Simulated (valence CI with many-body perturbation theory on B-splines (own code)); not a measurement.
E1 line list for Ra⁵⁷⁺

Level of theory: configuration interaction combined with many-body perturbation theory (CI+MBPT): three valence electrons over a frozen Dirac-Fock core [Ar] 3d10, radial functions for each j: 11 s, 11 p, 10 d, 8 f, 5 g, 2 h, with the one-electron correlation potential Σ1 (screened to all orders), the two-electron term Σ2, the three-electron term Σ3, Breit, model QED; selected single and double excitations, second order for the rest, scaled by the run's own slope (own B-spline code, finite nucleus).

No measured spectrum was set against this ion. As an estimate, large intervals hold to a few tenths of a per cent, small ones and those within an open d or f shell to about a per cent.

Lines 201 to 250 of 560 in falling wavelength, among levels below 1375.5 eV, chosen from the strongest by gf and those to the six lowest levels. Wavelengths and rates use the calculated energies. Electric multipoles are in the length gauge with retardation, E1 and E2 with the static RPA response of the core. Weak lines are less certain than strong ones. Lines between different terms over intervals too small for the method are left out, as are lines whose strength nearly cancels. Where a level lies close to another of its J and parity, the split of strength between their lines is uncertain. The highest levels of a list are the least certain.

Levels are named by their leading jj configuration (3d3/2^4 stands for four electrons in 3d with j = 3/2), which in mixed levels can hold well under half, so a name can repeat and another be missing. Letters in brackets count levels of one name in rising energy.

```
λ vac (nm)                          Upper                          Lower   A (s⁻¹)  S (a.u.) with core polarisation  S without
     4.663     (4s 4p3/2 4d5/2) J=7/2 [a]             (4s 4p3/2^2) J=5/2  6.02e+11                         2.41e-01   2.52e-01
     4.662          (4p1/2 4d5/2^2) J=5/2  (4p1/2 4p3/2 4d5/2) J=5/2 [a]  4.87e+11                         1.46e-01   1.53e-01
     4.661  (4p1/2 4p3/2 4d5/2) J=5/2 [b]          (4p1/2 4p3/2^2) J=3/2  1.18e+12                         3.55e-01   3.72e-01
     4.660     (4s 4d5/2 4f5/2) J=3/2 [a]     (4s 4d3/2 4d5/2) J=5/2 [b]  1.70e+11                         3.40e-02   3.56e-02
     4.659     (4s 4d5/2 4f5/2) J=5/2 [b]     (4s 4d3/2 4d5/2) J=3/2 [b]  2.30e+11                         6.89e-02   7.21e-02
     4.635     (4s 4d5/2 4f5/2) J=3/2 [b]     (4s 4d3/2 4d5/2) J=3/2 [b]  3.48e+11                         6.85e-02   7.17e-02
     4.635      (4p1/2 4p3/2 4f5/2) J=1/2  (4p1/2 4p3/2 4d3/2) J=1/2 [b]  3.65e+11                         3.59e-02   3.75e-02
     4.632     (4s 4d5/2 4f5/2) J=7/2 [b]     (4s 4p3/2 4f5/2) J=7/2 [a]  2.14e+11                         8.39e-02   8.80e-02
     4.632          (4p1/2 4d5/2^2) J=3/2  (4p1/2 4p3/2 4d5/2) J=3/2 [a]  4.69e+11                         9.21e-02   9.65e-02
     4.632         (4s 4p1/2 4f5/2) J=3/2         (4s 4p1/2 4d3/2) J=1/2  3.67e+11                         7.20e-02   7.54e-02
     4.630     (4s 4d3/2 4d5/2) J=7/2 [b]     (4s 4p3/2 4d3/2) J=5/2 [a]  1.22e+11                         4.77e-02   4.99e-02
     4.630      (4p3/2^2 4d5/2) J=5/2 [b]                (4p3/2^3) J=3/2  1.61e+12                         4.74e-01   4.97e-01
     4.629             (4s^2 4f5/2) J=5/2             (4s^2 4d3/2) J=3/2  3.34e+11                         9.81e-02   1.03e-01
     4.626     (4s 4p3/2 4f7/2) J=5/2 [a]     (4s 4p3/2 4d3/2) J=3/2 [b]  4.02e+11                         1.18e-01   1.23e-01
     4.626     (4s 4p3/2 4f5/2) J=3/2 [b]     (4s 4p3/2 4d3/2) J=1/2 [b]  4.11e+11                         8.03e-02   8.41e-02
     4.612     (4s 4d5/2 4f5/2) J=5/2 [b]     (4s 4d3/2 4d5/2) J=5/2 [c]  1.91e+11                         5.54e-02   5.80e-02
     4.610     (4s 4p1/2 4d5/2) J=5/2 [b]         (4s 4p1/2 4p3/2) J=5/2  1.45e+11                         4.22e-02   4.43e-02
     4.610     (4s 4d3/2 4f5/2) J=3/2 [a]             (4s 4d3/2^2) J=3/2  2.27e+11                         4.39e-02   4.59e-02
     4.606         (4s 4d5/2 4f5/2) J=1/2     (4s 4p3/2 4f5/2) J=3/2 [a]  4.11e+11                         3.96e-02   4.15e-02
     4.591          (4p1/2 4d5/2^2) J=9/2      (4p1/2 4p3/2 4d5/2) J=9/2  1.72e+11                         8.21e-02   8.61e-02
     4.589     (4s 4d3/2 4f5/2) J=3/2 [b]             (4s 4d3/2^2) J=1/2  3.83e+11                         7.32e-02   7.65e-02
     4.581     (4s 4d3/2 4f5/2) J=5/2 [a]             (4s 4d3/2^2) J=3/2  1.79e+11                         5.09e-02   5.33e-02
     4.575         (4s 4d5/2 4f5/2) J=9/2         (4s 4d3/2 4d5/2) J=9/2  2.76e+11                         1.30e-01   1.36e-01
     4.573     (4s 4d3/2 4f5/2) J=5/2 [b]             (4s 4d3/2^2) J=5/2  2.54e+11                         7.20e-02   7.54e-02
     4.573         (4s 4p1/2 4d5/2) J=3/2         (4s 4p1/2 4p3/2) J=5/2  2.64e+10                         4.98e-03   5.24e-03
     4.573     (4s 4p3/2 4f5/2) J=3/2 [a]     (4s 4p3/2 4d3/2) J=1/2 [a]  2.71e+11                         5.12e-02   5.36e-02
     4.571     (4s 4p3/2 4f5/2) J=7/2 [b]     (4s 4p3/2 4d3/2) J=5/2 [b]  6.84e+11                         2.58e-01   2.70e-01
     4.568     (4s 4d3/2 4f5/2) J=7/2 [b]             (4s 4d3/2^2) J=5/2  5.66e+11                         2.13e-01   2.23e-01
     4.563             (4s 4d5/2^2) J=3/2     (4s 4p3/2 4d5/2) J=3/2 [a]  3.78e+11                         7.08e-02   7.42e-02
     4.560     (4s 4d3/2 4d5/2) J=5/2 [b]     (4s 4p3/2 4d3/2) J=3/2 [a]  4.55e+11                         1.28e-01   1.34e-01
     4.557         (4s 4d3/2 4f5/2) J=1/2             (4s 4d3/2^2) J=1/2  6.31e+11                         5.90e-02   6.18e-02
     4.541             (4s 4d5/2^2) J=5/2     (4s 4p3/2 4d5/2) J=5/2 [a]  5.39e+11                         1.49e-01   1.57e-01
     4.539     (4s 4p3/2 4f5/2) J=7/2 [a]     (4s 4p3/2 4d3/2) J=5/2 [a]  7.08e+11                         2.62e-01   2.74e-01
     4.529  (4p1/2 4p3/2 4f7/2) J=7/2 [b]  (4p1/2 4p3/2 4d3/2) J=5/2 [b]  9.82e+10                         3.60e-02   3.78e-02
     4.524     (4s 4p3/2 4f7/2) J=9/2 [a]         (4s 4p3/2 4d3/2) J=7/2  5.93e+11                         2.71e-01   2.84e-01
     4.524     (4s 4d5/2 4f5/2) J=3/2 [a]     (4s 4d3/2 4d5/2) J=3/2 [a]  5.87e+11                         1.07e-01   1.12e-01
     4.505     (4s 4d5/2 4f5/2) J=5/2 [a]     (4s 4d3/2 4d5/2) J=5/2 [a]  5.62e+11                         1.52e-01   1.59e-01
     4.502         (4s 4p3/2 4f5/2) J=1/2     (4s 4p3/2 4d3/2) J=1/2 [a]  4.26e+11                         3.84e-02   4.02e-02
     4.500         (4s 4p3/2 4f5/2) J=5/2     (4s 4p3/2 4d3/2) J=3/2 [b]  1.72e+11                         4.64e-02   4.86e-02
     4.500          (4p1/2 4d5/2^2) J=7/2  (4p1/2 4p3/2 4d5/2) J=7/2 [a]  1.58e+11                         5.67e-02   5.95e-02
     4.499     (4s 4d3/2 4d5/2) J=5/2 [c]     (4s 4p3/2 4d3/2) J=5/2 [a]  2.43e+11                         6.54e-02   6.86e-02
     4.499  (4p1/2 4p3/2 4f5/2) J=7/2 [b]  (4p1/2 4p3/2 4d3/2) J=5/2 [b]  8.23e+11                         2.96e-01   3.10e-01
     4.493     (4s 4d3/2 4d5/2) J=5/2 [c]     (4s 4p3/2 4d3/2) J=3/2 [a]  2.85e+11                         7.66e-02   8.02e-02
     4.486     (4s 4p3/2 4d5/2) J=7/2 [b]             (4s 4p3/2^2) J=5/2  7.50e+11                         2.67e-01   2.80e-01
     4.480     (4s 4d5/2 4f5/2) J=7/2 [a]     (4s 4d3/2 4d5/2) J=7/2 [a]  4.42e+11                         1.57e-01   1.64e-01
     4.469     (4s 4p3/2 4f7/2) J=7/2 [b]     (4s 4p3/2 4d3/2) J=5/2 [b]  3.33e+11                         1.17e-01   1.23e-01
     4.465         (4s 4p1/2 4f5/2) J=7/2         (4s 4p1/2 4d3/2) J=5/2  4.21e+11                         1.48e-01   1.55e-01
     4.463          (4p1/2^2 4f5/2) J=5/2          (4p1/2^2 4d3/2) J=3/2  5.25e+11                         1.38e-01   1.45e-01
     4.449     (4s 4d3/2 4d5/2) J=3/2 [b]     (4s 4p3/2 4d3/2) J=3/2 [a]  2.31e+11                         4.02e-02   4.21e-02
     4.446  (4p1/2 4p3/2 4f5/2) J=5/2 [a]  (4p1/2 4p3/2 4d3/2) J=3/2 [a]  6.83e+11                         1.78e-01   1.86e-01
```

Timing: the run behind this needed 86 s of wall time on one thread of Arm Neoverse V2. The host was shared with other jobs, which can slow a run.
